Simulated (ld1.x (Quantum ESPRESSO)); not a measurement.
# Configuration tests for Ni (PAW)

```
Element                 : Ni (Z = 28)
Generator               : ld1.x (Quantum ESPRESSO) 7.5
Type                    : PAW
Functional              : PBE
Relativity              : scalar-relativistic
Frozen core             : [Ne]
Valence charge          : 18
Reference configuration : 3s2 3p6 3d8 4s0.5 4p0 (charge +1.5)
Partial waves           : 3s (bound): rcut 1.00, rcutus 1.05 bohr; 4s (bound): rcut 1.00, rcutus 1.05 bohr; 3p (bound): rcut 1.10, rcutus 1.20 bohr; 4p (bound, empty): rcut 1.10, rcutus 1.20 bohr; 3d (bound): rcut 1.40, rcutus 1.75 bohr; 3d channel at -1.1 Ry: rcut 1.40, rcutus 1.75 bohr
Local potential         : all-electron potential smoothed inside 1.10 bohr (lloc = -2)
Core correction         : Bessel-smoothed model core inside 0.70 bohr
Augmentation charge     : PSQ, inside the norm-conserving radii
```

Energies are relative to the spin-unpolarised reference configuration 3s2 3p6 3d8 4s0.5 4p0; without spin polarisation the order of configurations can differ from experiment.

```csv
valence configuration,charge,ΔE all-electron (eV),error AE − PS (meV)
3s2 3p6 3d8 4s2 4p0,0,-16.938,-0.4
3s2 3p6 3d8 4s1 4p0,+1,-7.615,+0.4
3s2 3p6 3d8 4s0 4p0,+2,9.735,-1.1
3s2 3p6 3d7 4s0 4p0,+3,47.202,-24
3s2 3p6 3d6 4s0 4p0,+4,104.759,-163
3s2 3p6 3d7 4s2 4p0,+1,-0.818,-30
3s2 3p6 3d8 4s0 4p2,0,-7.436,+0.6
```

Run time: the calculation behind this took 2.9 s (wall time) on one thread (processor not recorded).
